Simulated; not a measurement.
Species: Tm4+. Configuration: [Xe] 4f11. All-electron calculation, non-relativistic Kohn-Sham, Tao-Mo meta-GGA, spin-polarised, spherical densities, point nucleus; open shells are filled with parallel spins first (spin-orbit coupling, left out, can overturn this in heavy ions); meta-GGA in the generalised Kohn-Sham scheme; relativity is left out, which matters for an element this heavy. Program: a radial shooting solver on a logarithmic mesh with Libxc functionals.

Normalised radial functions P(r) = r R(r), r in bohr:

r	4d down	5p down
0.001267	0.0000	0.0010
0.001676	0.0000	0.0017
0.0022	0.0001	0.0029
0.002911	0.0002	0.0049
0.003852	0.0004	0.0082
0.005056	0.0008	0.0136
0.00669	0.0018	0.0225
0.008781	0.0038	0.0361
0.01162	0.0083	0.0571
0.01537	0.0177	0.0873
0.02018	0.0359	0.1262
0.0267	0.0719	0.1731
0.03505	0.1353	0.2153
0.04637	0.2446	0.2337
0.06135	0.4089	0.1952
0.08053	0.6093	0.0776
0.1066	0.7965	-0.1151
0.1399	0.8385	-0.2922
0.1851	0.5844	-0.3184
0.2448	-0.0290	-0.0854
0.3214	-0.7978	0.2889
0.4252	-1.3790	0.5058
0.5582	-1.4418	0.2934
0.7385	-1.0521	-0.2741
0.9771	-0.5445	-0.8147
1.283	-0.2018	-0.9890
1.697	-0.0476	-0.7705
2.228	-0.0069	-0.4101
2.947	-0.0005	-0.1369
3.9	0.0000	-0.0262

4d down: eigenvalue -228.45 eV, 1 radial node at r = 0.242 bohr, <r> = 0.570 bohr, 90 % of the charge inside 0.854 bohr. 5p down: eigenvalue -70.368 eV, 3 radial nodes at r = 0.0909, 0.261, 0.652 bohr, <r> = 1.40 bohr, 90 % of the charge inside 2.03 bohr.

Cost: the run behind this took 0.19 s (wall time) on one thread (processor not recorded).
